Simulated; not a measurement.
Values are calculated unless marked as measured or tabulated.
I IV, configuration [Kr] 4d10 5s2 5p2. Code: a radial shooting solver on a logarithmic mesh with Libxc functionals. Model: scalar-relativistic Kohn-Sham, PBE, spin-polarised, spherical densities, point nucleus; open shells are filled with parallel spins first (spin-orbit coupling, left out, can overturn this in heavy ions).

Local quantities along the radius. ELF = 1/(1 + alpha^2) is the electron localisation function; alpha = (tau - tau_W)/tau_unif compares the Pauli kinetic energy density with that of the uniform gas (summed over spins); r v_xc is r times the local exchange-correlation potential of spin up (hartree bohr). tau is taken from the large components.

r (bohr)    ELF    alpha   r v_xc
0.001092  0.999  0.02338  -0.1050
0.001251  0.999  0.02342  -0.1105
0.001444  0.999  0.02361  -0.1176
0.001655  0.999  0.02395  -0.1257
0.001911  0.999  0.02449  -0.1357
0.002207  0.999  0.02526  -0.1473
0.002528  0.999  0.02624  -0.1598
0.00292   0.999  0.02759  -0.1749
0.003372  0.999  0.02934  -0.1918
0.003864  0.999  0.03147  -0.2096
0.004462  0.999  0.03436  -0.2303
0.005112  0.999  0.03788  -0.2517
0.005904  0.998  0.04273  -0.2761
0.006818  0.998  0.04917  -0.3023
0.007812  0.997  0.05731  -0.3284
0.009021  0.995  0.06907  -0.3570
0.01042   0.993  0.08561  -0.3860
0.01194   0.989   0.1079  -0.4132
0.01379   0.980   0.1424  -0.4409
0.01579   0.965   0.1912  -0.4650
0.01824   0.932   0.2702  -0.4874
0.02106   0.866   0.3934  -0.5059
0.02413   0.755   0.5694  -0.5194
0.02787   0.590   0.8331  -0.5302
0.03193   0.438    1.133  -0.5380
0.03688   0.339    1.398  -0.5474
0.04259   0.322    1.452  -0.5698
0.04879   0.380    1.277  -0.6167
0.05635   0.505   0.9904  -0.6898
0.06508   0.640   0.7497  -0.7674
0.07456   0.725   0.6152  -0.8302
0.08611   0.753   0.5732  -0.8769
0.09865   0.713   0.6348  -0.8981
0.1139    0.588   0.8374  -0.8971
0.1316    0.418    1.180  -0.8814
0.1507    0.326    1.439  -0.8770
0.1741    0.362    1.328  -0.9350
0.2011    0.517   0.9658   -1.051
0.2304    0.672   0.6980   -1.151
0.266     0.756   0.5674   -1.210
0.3048    0.750   0.5768   -1.202
0.352     0.617   0.7887   -1.126
0.4065    0.336    1.405   -1.010
0.4657    0.192    2.054  -0.9085
0.5379    0.290    1.566   -1.010
0.6162    0.570   0.8690   -1.157
0.7117    0.745   0.5851   -1.258
0.8219    0.763   0.5577   -1.275
0.9416    0.691   0.6690   -1.218
1.087     0.530   0.9409   -1.113
1.256     0.355    1.347   -1.008
1.439     0.289    1.570  -0.9486
1.662     0.365    1.318  -0.9591
1.904     0.545   0.9144  -0.9799
2.199     0.696   0.6608  -0.9408
2.539     0.723   0.6190  -0.8126
2.909     0.633   0.7615  -0.6583
3.36      0.411    1.197  -0.5607
3.88      0.160    2.291  -0.5093
4.445     0.038    5.033  -0.4125
5.134     0.005    14.14  -0.2699
5.882     0.000    46.32  -0.1538

On this mesh the ELF has minima near r = 0.043, 0.15, 0.47, 1.4 bohr, which separate the shells, and maxima near 0.086 (0.75), 0.27 (0.76), 0.82 (0.76), 2.5 (0.72).

Self-consistent cycle (total energy in hartree, residual of the potential): 1: -7107.457735, 1e+01; 2: -7112.537006, 5e+00; 3: -7114.198025, 4e-01; 4: -7114.209979, 3e-01; 5: -7114.216844, 2e-02; 6: -7114.217501, 5e-03; 7: -7114.217513, 9e-05; 8: -7114.217511, 2e-04; 9: -7114.217511, 3e-06; 10: -7114.217511, 3e-06; 11: -7114.217511, 9e-07; 12: -7114.217511, 2e-07; 13: -7114.217511, 8e-09.

Cost: the run behind this took 0.26 s of wall time on one thread of Intel Xeon Platinum 8488C. The host was shared, so the time is rough.
